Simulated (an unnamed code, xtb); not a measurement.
PBE against PBE0 for Cl2H4Si2 (SMILES Cl[SiH2][SiH2]Cl), multiplicity 1. Each level is taken at its own relaxed geometries (xtb for GFN2-xTB; the unnamed code for the rest; where no basis is named, def2-TZVP; correlated levels with the program's default frozen cores; DFT functionals carry a dispersion term only where D3 is named).

The structure compared is the lowest at PBE0 among those that both levels reach and that pass the checks made (modes over 15 cm⁻¹, clear bonding, no singlet with degenerate open orbitals and, where defined, T1 under 0.022 for singlets or 0.03 for open shells and <S²> within 0.1 of the pure value). Its geometry at PBE0:

```xyz
8

Cl     2.0817     1.2168    -1.1411
Si     1.1571    -0.1347     0.1142
Si    -1.1571     0.1346    -0.1143
Cl    -2.0817    -1.2178     1.1401
H      1.5967     0.1435     1.5035
H      1.5817    -1.5009    -0.2780
H     -1.5813     1.5006     0.2792
H     -1.5971    -0.1422    -1.5037
```
Charge 0, spin multiplicity 1.

```
quantity                                                                                                                     GFN2-xTB         PBE   PBE0    MP2
---------------------------------------------------------------------------------------------------------------------------  --------  ----------  -----  -----
Cl[SiH2][SiH2]Cl (C2) above Cl[SiH2][SiH2]Cl (C2h) [another conformation, Cl–Si–Si–Cl torsions 64° against 180°] (kcal/mol)         -  (withheld)    0.5    0.4
mean Cl–Si bond (Å)                                                                                                             2.024  (withheld)  2.063  2.066
mean Si–H bond (Å)                                                                                                              1.465  (withheld)  1.483  1.476
mean Si–Si bond (Å)                                                                                                             2.318  (withheld)  2.341  2.343
highest mode (cm⁻¹)                                                                                                              2243  (withheld)   2250   2316
harmonic zero-point energy (kcal/mol)                                                                                           22.13  (withheld)  23.60  24.29
```

Estimate the withheld PBE values from the levels shown.


- Cl[SiH2][SiH2]Cl (C2) above Cl[SiH2][SiH2]Cl (C2h) [another conformation, Cl–Si–Si–Cl torsions 64° against 180°] (kcal/mol), PBE: 0.5
- mean Cl–Si bond (Å), PBE: 2.079
- mean Si–H bond (Å), PBE: 1.494
- mean Si–Si bond (Å), PBE: 2.351
- highest mode (cm⁻¹), PBE: 2184
- harmonic zero-point energy (kcal/mol), PBE: 22.81

PBE − PBE0: Cl[SiH2][SiH2]Cl (C2) above Cl[SiH2][SiH2]Cl (C2h) [another conformation, Cl–Si–Si–Cl torsions 64° against 180°] (kcal/mol) 0.0; mean Cl–Si bond (Å) +0.016; mean Si–H bond (Å) +0.010; mean Si–Si bond (Å) +0.010; highest mode (cm⁻¹) -66; harmonic zero-point energy (kcal/mol) -0.79.

A dash: that level gave no like point that passes the checks.

Energy differences are electronic, without zero-point terms. The ab initio and DFT runs are restricted. MP2 started from a stationary point reached with PBE0/def2-TZVP. Only some starts were tried; other isomers or loose complexes may lie lower. Modes are matched by rank, not by symmetry. 

PBE0 is itself an approximate functional, so these are differences between two approximations. Differences are taken before rounding.
Bonds are judged by distance (1.2 times the sum of covalent radii, 1.32 for bridging hydrogen, 1.5 where pieces are held stiffly; atoms across a flat four-ring of two O, N, S or halogen bridges, and doubly bridged s-block atoms, are not joined).
